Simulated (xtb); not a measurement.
C3H6OSi, SMILES C1[SiH2]C(=O)C1. All values are semi-empirical tight-binding results from xtb (GFN2-xTB unless named), good for trends rather than for accurate numbers. Geometry: GFN2-xTB. The structure was generated by enumeration, and PubChem lists no compound with its InChIKey, so it may never have been made.

Problem. Estimate the properties. (The exact figures need the calculation; the answer reports its results.)

Solution. 
The point group as xtb finds it comes out as Cs and the orbital gap is 2.50 eV. The dipole moment is 3.18 D, the zero-point energy comes out as 49.0 kcal/mol and the G − E(el) at 298.15 K (modified RRHO) is 30.6 kcal/mol. The static polarisability (D4 model) comes out as 63.3 bohr³, the solvation energy, GFN2-xTB/ALPB(water) is -1.6 kcal/mol and the solvation energy, GFN2-xTB/ALPB(acetonitrile) comes out as -4.6 kcal/mol.
